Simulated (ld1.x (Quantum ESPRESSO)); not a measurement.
**Pseudopotential generation for mercury: PAW, revPBE, scalar-relativistic.**

mercury, PAW, made with ld1.x (Quantum ESPRESSO) 7.5 (revPBE, scalar-relativistic). Core [Kr] 4d10 4f14 5s2, reference 5p6 5d10 6s2 6p0. Waves: 6s (bound): rcut 1.80, rcutus 2.00 bohr; 6s channel at 0.2 Ry: rcut 1.80, rcutus 2.00 bohr; 5p (bound): rcut 1.40, rcutus 1.90 bohr; 6p (bound, empty): rcut 1.40, rcutus 1.90 bohr; 5d (bound): rcut 2.00, rcutus 2.40 bohr; 5d channel at 1.25 Ry: rcut 2.00, rcutus 2.40 bohr. Local part: all-electron potential smoothed inside 1.50 bohr (lloc = -2). Core correction: Bessel-smoothed model core inside 1.05 bohr. Augmentation charge: BG, radius 1.50 bohr.

All-electron outer shells of the reference configuration (revPBE, scalar-relativistic, ld1.x):

```json
{"shell": "5s", "level (eV)": "-118.09", "outermost node (bohr)": "0.47", "outermost maximum (bohr)": "0.82"}
{"shell": "4f", "level (eV)": "-95.79", "outermost node (bohr)": "–", "outermost maximum (bohr)": "0.37"}
{"shell": "5p", "level (eV)": "-66.44", "outermost node (bohr)": "0.51", "outermost maximum (bohr)": "0.93"}
{"shell": "5d", "level (eV)": "-9.80", "outermost node (bohr)": "0.55", "outermost maximum (bohr)": "1.17"}
{"shell": "6s", "level (eV)": "-6.72", "outermost node (bohr)": "1.08", "outermost maximum (bohr)": "2.21"}
{"shell": "6p", "level (eV)": "-1.01", "outermost node (bohr)": "1.28", "outermost maximum (bohr)": "3.38"}
```

(1) What does a ghost test show?

(2) Is the overlap operator S = 1 + Σ q|β⟩⟨β| positive definite (Bessel basis up to 400 Ry)?

## Answers

(1) Ghost state, extra bound levels that the all-electron valence spectrum of the same l lacks: s at -35.5 eV (d not tested). A true bound ghost makes a file unfit for plane-wave use.

(2) No: its lowest eigenvalue is -0.780, in the d channel, so the generalised eigenproblem breaks down once the basis is large enough.

Its largest configuration-test error is +64 meV (5p6 5d10 6s0 6p0). Test run stopped at test 5 of 7 (negative rho), 2 before it not solved. Not counted: 5p6 5d9 6s0 6p0 (solver errors, printed error -2165 eV); 5p6 5d9 6s2 6p0 (solver errors, printed error -2492 eV).

Its overlap operator is not positive definite in a basis up to 400 Ry (lowest eigenvalue d -0.78), so the file is unfit for use: the generalised eigenproblem breaks down once the basis is large enough, and its test numbers describe a broken file.

The run behind this took 2.7 s (wall time) on one thread (processor not recorded).
